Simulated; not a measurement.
Reactions of CH7AlGe (`[CH3][AlH][GeH3]`).

Isolated molecules relaxed with PBE0-D4/def2-TZVP; ΔE leaves out vibrations. CCSD(T)/CBS is the MP2 limit (def2-TZVPP, def2-QZVPP) plus CCSD(T) − MP2 in def2-TZVPP, frozen cores. This one scheme is used for every species, atoms too. DFT in def2-TZVPP. No spin–orbit coupling; open shells (•) take unrestricted orbitals. Spin–orbit coupling would lower the free atoms: a little for Cl. def2 core potentials past Kr. For Ge, Te outer-core shells are correlated without core-valence functions, so the limit isn't a true one: a few kJ/mol of doubt a bond, and 10 to 20 or more in all where bonds break to atoms. Scalar relativity is left out up to krypton. Each species was taken in one conformer, which may not be the lowest.

```
                                                          reaction  CCSD(T)/CBS(def2) (kcal/mol)
          `[CH3][AlH][GeH3]` + `OBCCl` → `COBCCl` + `[AlH2][GeH3]`                          26.1
`[CH3][AlH][GeH3]` + `[SiH3][TeH]` → `[CH3][AlH][Te][SiH3]` + GeH₄                             ?
               `[CH3][AlH][GeH3]` + Cl• → `[CH3][Al][GeH3]`• + HCl                         -20.2
          `[CH3][AlH][GeH3]` + NH₃ → `[NH2][GeH3]` + `[CH3][AlH2]`                           9.1
```

Fill in the missing values. (An estimate is asked.)

The program gave: `[CH3][AlH][GeH3]` + `[SiH3][TeH]` → `[CH3][AlH][Te][SiH3]` + GeH₄: -25.6 kcal/mol.

Largest T1 diagnostic: 0.013, for `[CH3][Al][GeH3]`•.

Wall-clock times of runs on species here (2 to 11 atoms): PBE0-D4/def2-TZVPP single point (12 runs), 0.2 to 5.5 s each; PBE0-D4/def2-TZVP vibrational analysis (10 runs), 1.5 s to 2 min each. They ran on 2 to 4 threads of various AMD EPYC and Arm Neoverse processors (where recorded). Some hosts were shared with other jobs. The program was a development build.
